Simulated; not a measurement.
Values are calculated unless marked as measured or tabulated.
All-electron atom: Pu34+ in [Kr] 4d10 4f13 5d1 (not the ground configuration).

Code: a radial shooting solver on a logarithmic mesh with Libxc functionals. Model: scalar-relativistic Kohn-Sham, SCAN, spin-polarised, spherical densities, finite nucleus; open shells are filled with parallel spins first (spin-orbit coupling, left out, can overturn this in heavy ions); meta-GGA in the generalised Kohn-Sham scheme; Fermi nuclear charge, rms radius 5.8948 fm.

Energy parts (hartree):
| part | energy |
|---|---|
| total | -28981.7507 |
| kinetic | 34434.2594 |
| electron-nucleus | -71189.4385 |
| Hartree | 8222.5239 |
| exchange-correlation | -449.0956 |

Orbitals (lengths in bohr, moments of r in powers of bohr; r(max) is where P^2 peaks):
orbital  occ.  eigenvalue (hartree)      <r>      <r^2>    r(max)
1s up       1             -4535.517  0.01322  0.0002464  0.007815
1s down     1             -4535.516  0.01322  0.0002464  0.007815
2s up       1             -888.9565  0.05544   0.003664   0.04669
2s down     1             -888.9427  0.05544   0.003664   0.04669
2p up       3             -740.2977  0.05196   0.003312   0.04014
2p down     3             -740.2836  0.05196   0.003312   0.04014
3s up       1             -255.6128   0.1428    0.02338    0.1321
3s down     1             -255.5670   0.1428    0.02337    0.1321
3p up       3             -214.3391   0.1475    0.02525    0.1353
3p down     3             -214.2844   0.1474    0.02525    0.1353
3d up       5             -179.6510   0.1343    0.02106    0.1109
3d down     5             -179.5970   0.1343    0.02105    0.1109
4s up       1             -93.75614   0.3055     0.1051    0.2926
4s down     1             -93.65060   0.3056     0.1052    0.2927
4p up       3             -79.99619   0.3275     0.1215    0.3125
4p down     3             -79.89854   0.3276     0.1215    0.3126
4d up       5             -66.56970   0.3357     0.1291    0.3138
4d down     5             -66.46477   0.3357     0.1291    0.3139
4f up       7             -52.75918   0.3223     0.1196    0.2683
4f down     6             -52.63699   0.3222     0.1195    0.2683
5d up       1             -35.26566   0.6645     0.4961    0.6625

The highest occupied level is 5d up at -959.63 eV. Summed over all electrons, <r^2> = 4.718 bohr^2, which gives a Langevin (diamagnetic) susceptibility term of -3.74 x 10^-6 cm^3/mol. The electron density at the nucleus is 8.006e+06 e/bohr^3 (large components only). Spin moment in Bohr magnetons: 2.

Empty levels of this run are not shown, since the potential may be unsettled where no density lies.

The run behind this took 0.29 s (wall time) on one thread (processor not recorded).
